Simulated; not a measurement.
The input (input.yaml):

```yaml
crystal:
  periodic: [false, false, false]
  atoms:
    - { symbol: B, position_ang: [0.069789, -0.307788, -0.117021] }
    - { symbol: F, position_ang: [-0.040054, -0.49443, 1.201337] }
    - { symbol: C, position_ang: [1.483676, -0.276787, -0.790525] }
    - { symbol: H, position_ang: [1.703318, -1.255401, -1.247123] }
    - { symbol: H, position_ang: [1.508121, 0.456612, -1.6039] }
    - { symbol: H, position_ang: [2.28984, -0.049509, -0.08407] }
    - { symbol: H, position_ang: [-0.95638, -0.309287, -0.735069] }
    - { symbol: "N", position_ang: [-0.032485, 2.266079, 0.8261] }
    - { symbol: H, position_ang: [0.785851, 2.828959, 1.048834] }
    - { symbol: H, position_ang: [-0.835585, 2.888859, 0.836568] }
    - { symbol: H, position_ang: [-0.154491, 1.591093, 1.601969] }
basis:
  gaussian: { orbitals: "6-31G*" }
hamiltonian:
  xc: b3lyp
  dispersion: d4
relax:
  f_tol: 0.03
  max_steps: 50
```

Launched with:

```bash
$ dft run input.yaml --threads 1 --pin off --max-ram 2048MiB --backend cpu --events-out ev --progress --plain --runs-dir out
```

Hardware: 1 thread of Arm Neoverse V2 (shared host).

**Question.** Roughly how long does this run take, and how much memory?

**Answer.** 43 s, with a peak of 0.17 GiB, for 16 ionic steps.
